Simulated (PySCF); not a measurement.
Compound: C₆H₆ClSi (doublet state).
Geometry (GFN2-xTB, Å), atoms numbered from 1 in this order:
```xyz
14
C6H6ClSi angstrom
Si     2.6464    0.1371   -0.1025
C      0.8173    0.0130   -0.0293
C      0.1670   -1.2346   -0.0251
C     -1.2060   -1.3214    0.0060
C     -1.9902   -0.1748    0.0341
C     -1.3558    1.0604    0.0288
Cl    -2.3195    2.5030    0.0665
C      0.0161    1.1686   -0.0036
H      3.2893    1.4303   -0.0050
H      3.4489   -1.0654   -0.0152
H      0.7610   -2.1371   -0.0425
H     -1.6860   -2.2892    0.0092
H     -3.0658   -0.2356    0.0615
H      0.4765    2.1452   -0.0051
```

The hyperfine couplings belong to this conformer and change with its torsions.

The species is `[SiH2]c1cc(ccc1)Cl` [radical].

Computed, not measured: UKS B3LYP, pcH-1 on C Cl H Si, non-relativistic, mean-field spin-orbit, GIAO in PySCF. Isolated species at its GFN2-xTB geometry, gas phase. A GFN2-xTB geometry isn't a minimum of the functional, and hyperfine couplings can be far from their values at a DFT geometry, by a factor of two or more for some ions and for spin on atoms past the first row. No stability test was run, so a lower SCF solution isn't excluded.

Principal values of hyperfine tensors in MHz (contact, dipolar and spin–orbit terms together), for some of the nuclei:

```csv
atom,isotope,A1,A2,A3
Si1,29Si,-331.78,-63.16,-62.84
H9,1H,-56.30,-40.08,-36.87
C2,13C,-34.19,-20.17,-18.97
C6,13C,-21.67,-9.32,-8.57
C5,13C,1.45,2.45,33.66
C8,13C,2.40,3.08,31.08
C3,13C,2.49,3.12,30.87
C4,13C,-18.94,-7.52,-6.59
```

(1) Split each tensor into its isotropic and traceless parts, and turn a_iso into mT with g = 2.0035.

(2) What spin density at the nucleus of C6 lies behind its contact coupling (g_N = 1.40482)?

(3) H10 (1H, g_N = 5.58569) isn't in the table. Its spin density at the nucleus is -0.009935 bohr⁻³. What is its contact coupling?

(4) Which nucleus of the table has the largest anisotropic coupling, and what is its form?

(5) In a single crystal, with the field along each principal axis of the tensor of H9 in turn, what first-order splitting does this nucleus give (isotropic g, quadrupole terms neglected)?

## Answers

(1) a_iso = (A1 + A2 + A3)/3, Ti = Ai − a_iso; 1 mT corresponds to 28.041 MHz. The tensors hold a spin–orbit part: the run splits a_iso into a_FC + a_SO, and T includes its anisotropic share.

```
atom  a_iso (MHz)     a_FC   a_SO  a_iso (mT)       T1      T2     T3
 Si1      -152.59  -153.76   1.16      -5.442  -179.18   89.43  89.75
  H9       -44.42   -44.44   0.02      -1.584   -11.88    4.34   7.54
  C2       -24.45   -24.46   0.01      -0.872    -9.75    4.28   5.47
  C6       -13.19   -13.16  -0.02      -0.470    -8.49    3.87   4.62
  C5        12.52    12.54  -0.02       0.446   -11.07  -10.07  21.14
  C8        12.19    12.21  -0.02       0.435    -9.78   -9.11  18.89
  C3        12.16    12.18  -0.02       0.434    -9.67   -9.04  18.71
  C4       -11.02   -11.03   0.01      -0.393    -7.92    3.50   4.42
```

(2) a_FC = (2μ0/3) gₑ μB g_N μN ρ(0)/(2S·h) = 800.24 MHz × g_N × ρ(0)/(2S), with ρ in bohr⁻³. With a_FC = -13.16 MHz and 2S = 1, ρ(0) = -0.01171 bohr⁻³.

(3) By the same relation, a_FC = -44.4 MHz. Its full tensor has the principal values -56.26, -40.06, -36.83 MHz.

(4) Si1: -179.2, 89.4, 89.8 MHz (the dipolar term alone has -178.1, 88.9, 89.2), axial, in the ratio +1:+1:−2, the form that spin in one p orbital centred on that nucleus gives (the nuclear moment is negative).

(5) 2 lines (I = 1/2), spaced by |A_i|/(g × 13.996): 2.01, 1.43, 1.31 mT along the axes of A1, A2 and A3.

Time and hardware: the PySCF run behind this (14 atoms in its input) took 42 s (wall time) on one thread of AMD EPYC 9R45, with a peak memory of 0.97 GiB. The host was shared with other jobs, which can slow a run.
